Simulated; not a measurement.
Trend from Hf4+ to Rn4+: ionisation energy by Delta-SCF between NIST ground configurations, and size. All-electron calculation, scalar-relativistic Kohn-Sham, PBE, spin-polarised, spherical densities, finite nucleus; open shells are filled with parallel spins first (spin-orbit coupling, left out, can overturn this in heavy ions); Fermi nuclear charge, rms radius of each element as measured or else 0.836 A^(1/3) + 0.57 fm. Program: a radial shooting solver on a logarithmic mesh with Libxc functionals.

Hf4+: configuration [Xe] 4f14; configuration of the ion [Xe] 4f13; IE (eV) 69.494; NIST (eV) 68.37; kind semi-emp.; outermost 5p; <r> outermost (bohr) 1.30; r at 0.001 e/bohr^3 (bohr) 2.88
Ta4+: configuration [Xe] 4f14 5d1; configuration of the ion [Xe] 4f14; IE (eV) 47.789; NIST (eV) 48.27; kind semi-emp.; outermost 5d; <r> outermost (bohr) 1.73; r at 0.001 e/bohr^3 (bohr) 3.06
W4+: configuration [Xe] 4f14 5d2; configuration of the ion [Xe] 4f14 5d1; IE (eV) 50.749; NIST (eV) 51.6; kind semi-emp.; outermost 5d; <r> outermost (bohr) 1.66; r at 0.001 e/bohr^3 (bohr) 3.14
Re4+: configuration [Xe] 4f14 5d3; configuration of the ion [Xe] 4f14 5d2; IE (eV) 53.629; NIST (eV) 52; kind theory; outermost 5d; <r> outermost (bohr) 1.59; r at 0.001 e/bohr^3 (bohr) 3.17
Os4+: configuration [Xe] 4f14 5d4; configuration of the ion [Xe] 4f14 5d3; IE (eV) 56.442; NIST (eV) 55; kind theory; outermost 5d; <r> outermost (bohr) 1.53; r at 0.001 e/bohr^3 (bohr) 3.16
Ir4+: configuration [Xe] 4f14 5d5; configuration of the ion [Xe] 4f14 5d4; IE (eV) 59.199; NIST (eV) 57; kind theory; outermost 5d; <r> outermost (bohr) 1.48; r at 0.001 e/bohr^3 (bohr) 3.14
Pt4+: configuration [Xe] 4f14 5d6; configuration of the ion [Xe] 4f14 5d5; IE (eV) 57.784; NIST (eV) 56; kind theory; outermost 5d; <r> outermost (bohr) 1.44; r at 0.001 e/bohr^3 (bohr) 3.13
Au4+: configuration [Xe] 4f14 5d7; configuration of the ion [Xe] 4f14 5d6; IE (eV) 60.866; NIST (eV) 60; kind theory; outermost 5d; <r> outermost (bohr) 1.39; r at 0.001 e/bohr^3 (bohr) 3.11
Hg4+: configuration [Xe] 4f14 5d8; configuration of the ion [Xe] 4f14 5d7; IE (eV) 63.846; NIST (eV) 61.2; kind exp.; outermost 5d; <r> outermost (bohr) 1.34; r at 0.001 e/bohr^3 (bohr) 3.07
Tl4+: configuration [Xe] 4f14 5d9; configuration of the ion [Xe] 4f14 5d8; IE (eV) 66.745; NIST (eV) 62.6; kind exp.; outermost 5d; <r> outermost (bohr) 1.30; r at 0.001 e/bohr^3 (bohr) 3.04
Pb4+: configuration [Xe] 4f14 5d10; configuration of the ion [Xe] 4f14 5d9; IE (eV) 69.581; NIST (eV) 68.8; kind semi-emp.; outermost 5d; <r> outermost (bohr) 1.26; r at 0.001 e/bohr^3 (bohr) 3.00
Bi4+: configuration [Xe] 4f14 5d10 6s1; configuration of the ion [Xe] 4f14 5d10; IE (eV) 56.786; NIST (eV) 54.86; kind exp.; outermost 6s; <r> outermost (bohr) 1.95; r at 0.001 e/bohr^3 (bohr) 3.20
Po4+: configuration [Hg]; configuration of the ion [Xe] 4f14 5d10 6s1; IE (eV) 59.359; NIST (eV) 57; kind theory; outermost 6s; <r> outermost (bohr) 1.88; r at 0.001 e/bohr^3 (bohr) 3.28
At4+: configuration [Hg] 6p1; configuration of the ion [Hg]; IE (eV) 47.338; NIST (eV) 50.390; kind semi-emp.; outermost 6p; <r> outermost (bohr) 2.17; r at 0.001 e/bohr^3 (bohr) 3.48
Rn4+: configuration [Hg] 6p2; configuration of the ion [Hg] 6p1; IE (eV) 50.648; NIST (eV) 53; kind theory; outermost 6p; <r> outermost (bohr) 2.08; r at 0.001 e/bohr^3 (bohr) 3.54

Reference values: NIST Atomic Spectra Database (exp. = measured, semi-emp. = semi-empirical, theory = theoretical value adopted there). Open shells are spherical and high-spin; term and fine-structure splittings are not resolved. Spin-orbit splitting is averaged out at the scalar-relativistic level.

Time and hardware: 30 timed runs behind this took 0.33 to 0.39 s of wall time each (median 0.36 s), on one thread (processor not recorded).
